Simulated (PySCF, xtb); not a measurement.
Al(Me)(vinyl)(NH2) (C3H8AlN), SMILES C=[CH][Al]([CH3])[NH2].

xtb with GFN2-xTB at its own geometry gives an orbital gap of 3.77 eV and a dipole moment of 0.78 D.

Coordinates come from a B3LYP-D3(BJ)/def2-SVP optimisation. The structure was generated by enumeration; whether it is a known compound was not checked. The values are those of a single conformer.

### Question
What does PBE0/def2-TZVP in PySCF give? (The exact figures need the calculation; the answer reports its results.)

### Answer
gap 6.41 eV (levels -7.13 and -0.72 eV), dipole 0.63 D.
